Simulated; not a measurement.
A set of 12 reactions (group exchange), with CCSD(T)/CBS values in kJ/mol:

```csv
reaction,ΔE
`ClC1([TeH])CO1` + `FC1C=N1` → `FC1N=C1[TeH]` + `ClC1CO1`,-33.4
`Cl[SiH2][CH2][GeH3]` + `[OH][GeH3]` → `[OH][GeH2][GeH3]` + `C[SiH2]Cl`,-35.1
`[AlH2][CH2][SiH2][SiH3]` + `FC1CCCO1` → `F[SiH]([SiH3])[CH2][AlH2]` + `C1CCOC1`,-161.6
`C=[C](F)[GaH][AlH2]` + `CCCN` → `NCC[CH2][AlH2]` + `C=[C](F)[GaH2]`,42.5
`NC(N)(N)S` + SiH₄ → `NC(N)([SiH3])S` + NH₃,-10.7
`[GaH2][GaH][GeH3]` + `C=[CH][SnH3]` → `C=[C]([GaH2])[SnH3]` + `[GaH2][GeH3]`,39.4
`[GaH2][GaH][GeH3]` + `C=C` → `C=[CH][GaH][GeH3]` + `[GaH3]`,44.8
`[NH2][AlH][AlH][GeH3]` + SiH₄ → `[SiH3][AlH][GeH3]` + `[NH2][AlH2]`,2.5
`O[CH](F)[GeH3]` + `CC[SiH3]` → `C[CH]([SiH3])[GeH3]` + `OCF`,-29.7
`[CH3][In]([CH3])[O][SiH3]` + `CC(O)Cl` → `OC(Cl)C[SiH3]` + `[CH3][In]([CH3])[OH]`,120.0
`C[SiH](S)Br` + `CCl` → `C[SiH](S)CCl` + HBr,104.5
`C[SiH](Cl)[SiH2]F` + `[AlH3]` → `C[SiH](Cl)[SiH2][AlH2]` + H–F,74.1
```

Computed with an electronic-structure code on PBE0-D4/def2-TZVP structures; ΔE is electronic, products minus reactants. CCSD(T)/CBS is the MP2 limit (def2-TZVPP, def2-QZVPP) plus CCSD(T) − MP2 in def2-TZVPP, frozen cores. This one scheme is used for every species. DFT in def2-TZVPP. def2 core potentials past Kr. For Br, Ga, Ge, In, Sn, Te outer-core shells are correlated without core-valence functions, which leaves a few kJ/mol of doubt a bond. Scalar relativity is left out up to krypton. Each species was taken in one conformer, which may not be the lowest. Close contacts that the SMILES don't draw, and that count in the energies: Al···Cl 2.52 Å in `C[SiH](Cl)[SiH2][AlH2]`.

(1) Give the mean, mean absolute and largest difference (level minus CCSD(T)/CBS, kJ/mol) for: r2SCAN-D4, PBE0-D4, ωB97X-V, B2PLYP, PBE, r2SCAN, PBE0, HF/def2-TZVPP, MP2/def2-TZVPP, SCS-MP2/def2-TZVPP, HF/def2-QZVPP, MP2/def2-QZVPP, HF/CBS(def2), MP2/CBS(def2). (Estimate.)

The largest T1 diagnostic in the set is 0.014, for `[CH3][In]([CH3])[OH]` (customary mark 0.02).

CCSD(T)/CBS is a level of theory with its own doubt, and the functionals carry their triple-zeta basis error, so these figures describe this set and don't rank the functionals.

## Answers

(1) Computed: 
```
             level  mean  mean absolute  largest
         r2SCAN-D4  -0.6            5.2    -12.2
           PBE0-D4  -1.3            6.5    -19.4
           ωB97X-V   1.2            4.8     11.1
            B2PLYP   2.5            5.4     18.8
               PBE  -0.2            9.8    -16.5
            r2SCAN   0.0            5.5    -12.8
              PBE0   0.6            7.7    -11.9
     HF/def2-TZVPP  10.9           13.2     60.2
    MP2/def2-TZVPP  -2.1            4.2     -9.5
SCS-MP2/def2-TZVPP   1.0            5.1     17.2
     HF/def2-QZVPP  10.8           13.2     63.3
    MP2/def2-QZVPP  -2.3            4.4     -8.5
      HF/CBS(def2)  10.8           13.2     63.7
     MP2/CBS(def2)  -2.4            4.5     -9.3
```

Wall-clock times of runs on species here (2 to 15 atoms): PBE0-D4/def2-TZVPP single point (46 runs), 0.15 to 13 s each on 2 to 4 threads, plus one NVIDIA H100 GPU for 2 of the runs; r2SCAN-D4/def2-TZVPP single point (46 runs), 0.5 to 17 s each on 2 to 4 threads, plus one NVIDIA H100 GPU for 2 of the runs; CCSD(T)/def2-QZVPP single point (10 runs), 0.75 to 77 s each on 2 to 4 threads, plus one NVIDIA H100 GPU for one of the runs; MP2/def2-QZVPP single point (36 runs), 4.3 to 69 s each on 2 to 4 threads, plus one NVIDIA H100 GPU for 3 of the runs; CCSD(T)/def2-TZVPP single point (46 runs), 0.25 s to 18 min each on 2 to 4 threads, plus one NVIDIA H100 GPU for 3 of the runs; PBE0-D4/def2-TZVP vibrational analysis (39 runs), 1.2 s to 7.1 min each on 2 to 4 threads, plus one NVIDIA H100 GPU for 2 of the runs. They ran on various AMD EPYC, Arm Neoverse and Intel Xeon processors (where recorded). Some hosts and some GPUs were shared, and the program was a development build.
